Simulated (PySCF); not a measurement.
PySCF input:

```python
from pyscf import gto, scf, dft

mol = gto.M(
    atom='''
    Sr   -0.11955528   -0.42421036   -0.45772229
    F     0.12207594    1.64112377    0.30935921
    F     0.38271300    0.14998662    1.62324603
    ''',
    basis='def2-tzvpd',
    ecp='def2-tzvp',
    charge=1,
    spin=1,
    verbose=4,
)

mf = dft.UKS(mol, xc='mn15').density_fit(auxbasis='def2-universal-jkfit')
mf.grids.level = 4
mf.conv_tol = 1e-9
mf.max_cycle = 100
mf.max_memory = 1500
mf.kernel()
if not mf.converged:
    mf = mf.newton()
    mf.kernel(mf.make_rdm1())
for _ in range(2):
    mo, _, stable, _ = mf.stability(return_status=True)
    if stable:
        break
    mf.kernel(mf.make_rdm1(mo, mf.mo_occ))
mf.analyze()
```

What final total energy does it print?

-230.05205 Eh (MN15/def2-TZVPD).
